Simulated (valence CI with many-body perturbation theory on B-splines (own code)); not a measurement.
The numbers below are computed, except where a source is named.
**Mt103+: magnetic and hyperfine properties of the levels**

Level of theory: configuration interaction combined with many-body perturbation theory (CI+MBPT): four valence electrons over a frozen Dirac-Fock core [He], a basis of 11 s, 11 p, 9 d, 7 f, 5 g, 2 h, 1 i functions for each j, with the one-electron correlation potential Σ1 (screened to all orders), the two-electron term Σ2, the three-electron term Σ3, Breit, model QED; selected single and double excitations, second order for the rest (own B-spline code, finite nucleus).

No measured spectrum was set against this ion. As an estimate, large intervals hold to a few tenths of a per cent, small ones and those within an open d or f shell to about a per cent. Among the levels kept, up to 280 cm⁻¹ of a level comes from second order outside the variational space, and about a tenth of that is noise between levels of different J, which matters for small intervals.

A/g_I is the dipole constant over the nuclear g factor μ/I (μ in nuclear magnetons, uniformly magnetised nucleus), B/Q the quadrupole constant per barn. Both hold the static response of the core; the bare values leave it out. Large factors of s and p1/2 electrons are usually good to 5 to 10 %; those of open d and f shells near neutrality can be off by tens of per cent, and small factors of p3/2, d and f electrons come from cancelling terms and can be off by a factor of two or in sign, in half-filled shells by more. B is blank for J = 1/2, where it vanishes, and for nearly pure S terms. Energies count from the lowest level. Levels with J = 0 are left out.

Levels are named by their leading jj configuration (3d3/2^4 stands for four electrons in 3d with j = 3/2), which in mixed levels can hold well under half, so a name can repeat and another be missing. Letters in brackets count levels of one name in rising energy.

| Level | E (eV) | g | A/g_I (MHz) | A/g_I bare | B/Q (MHz/b) | B/Q bare |
| --- | --- | --- | --- | --- | --- | --- |
| (2s^2 2p1/2 2p3/2) J=1 | 9634 | 1.431 | -1.74e+07 | -1.73e+07 | 3360000 | 3360000 |
| (2s^2 2p1/2 2p3/2) J=2 | 9645 | 1.074 | 2.35e+07 | 2.35e+07 | 6580000 | 6590000 |
| (2s 2p1/2^2 2p3/2) J=2 | 10186 | 1.415 | 5.51e+07 | 5.46e+07 | 6620000 | 6620000 |
| (2s 2p1/2^2 2p3/2) J=1 | 10345 | 1.091 | -4.91e+07 | -4.84e+07 | 3520000 | 3520000 |
| (2s^2 2p3/2^2) J=2 | 19392 | 1.250 | 3100000 | 3150000 | 132000 | 132000 |
| (2s 2p1/2 2p3/2^2) J=2 [a] | 19800 | 1.505 | 3.51e+07 | 3.48e+07 | 416000 | 416000 |
| (2s 2p1/2 2p3/2^2) J=3 | 19838 | 1.236 | 5.16e+07 | 5.13e+07 | -9960 | -10000 |
| (2s 2p1/2 2p3/2^2) J=2 [b] | 20021 | 0.990 | -4830000 | -4520000 | -286000 | -286000 |
| (2s 2p1/2 2p3/2^2) J=1 [a] | 20023 | 1.271 | -6.06e+07 | -6.00e+07 | -1860000 | -1860000 |
| (2s 2p1/2 2p3/2^2) J=1 [b] | 20029 | 1.209 | 1.40e+08 | 1.39e+08 | 1510000 | 1520000 |
| (2p1/2^2 2p3/2^2) J=2 | 20607 | 1.254 | 2920000 | 3060000 | 129000 | 129000 |
| (2s^2 2p1/2 3s) J=1 | 28131 | 1.242 | 7.34e+07 | 7.32e+07 | -28800 | -28900 |
| (2s^2 2p1/2 3p1/2) J=1 | 28275 | 0.574 | 5.59e+07 | 5.58e+07 | -6740 | -6750 |
| (2s 2p1/2^2 3s) J=1 | 28653 | 1.921 | 1.37e+08 | 1.35e+08 | 5150 | 5150 |
| (2s 2p1/2^2 3p1/2) J=1 | 28820 | 1.252 | 1.19e+08 | 1.18e+08 | -10100 | -10100 |
| (2s 2p3/2^3) J=2 | 29678 | 1.401 | 5.57e+07 | 5.53e+07 | -6800000 | -6810000 |
| (2s 2p3/2^3) J=1 | 29836 | 1.100 | -4.97e+07 | -4.90e+07 | -3200000 | -3210000 |
| (2p1/2 2p3/2^3) J=1 | 30319 | 1.431 | -1.77e+07 | -1.75e+07 | -3360000 | -3360000 |
| (2p1/2 2p3/2^3) J=2 | 30329 | 1.071 | 2.36e+07 | 2.36e+07 | -6850000 | -6860000 |
| (2s^2 2p1/2 3p3/2) J=2 | 31169 | 1.107 | 2.21e+07 | 2.21e+07 | 2230000 | 2230000 |
| (2s^2 2p1/2 3p3/2) J=1 | 31173 | 1.488 | -2.01e+07 | -2.00e+07 | 1120000 | 1120000 |
| (2s^2 2p1/2 3d3/2) J=2 | 31274 | 0.706 | 2.18e+07 | 2.18e+07 | 433000 | 435000 |
| (2s^2 2p1/2 3d3/2) J=1 | 31302 | 0.820 | -2.07e+07 | -2.07e+07 | 215000 | 216000 |
| (2s 2p1/2^2 3p3/2) J=2 | 31694 | 1.445 | 5.33e+07 | 5.29e+07 | 2210000 | 2220000 |
| (2s 2p1/2^2 3p3/2) J=1 | 31710 | 1.148 | -5.18e+07 | -5.13e+07 | 1130000 | 1130000 |
| (2s 2p1/2^2 3d3/2) J=1 | 31803 | 0.480 | -5.24e+07 | -5.19e+07 | 209000 | 210000 |
| (2s 2p1/2^2 3d3/2) J=2 | 31805 | 1.049 | 5.35e+07 | 5.29e+07 | 413000 | 415000 |
| (2s^2 2p1/2 3d5/2) J=3 | 31887 | 1.062 | 1.44e+07 | 1.44e+07 | 390000 | 391000 |
| (2s^2 2p1/2 3d5/2) J=2 | 31887 | 1.274 | -1.36e+07 | -1.36e+07 | 338000 | 339000 |
| (2s 2p1/2^2 3d5/2) J=3 | 32399 | 1.288 | 3.56e+07 | 3.52e+07 | 386000 | 387000 |
| (2s 2p1/2^2 3d5/2) J=2 | 32423 | 1.043 | -3.51e+07 | -3.48e+07 | 310000 | 311000 |

Timing: the run behind this needed 2.5 min of wall time on one thread of Arm Neoverse V2. The host was shared with other jobs, which can slow a run.
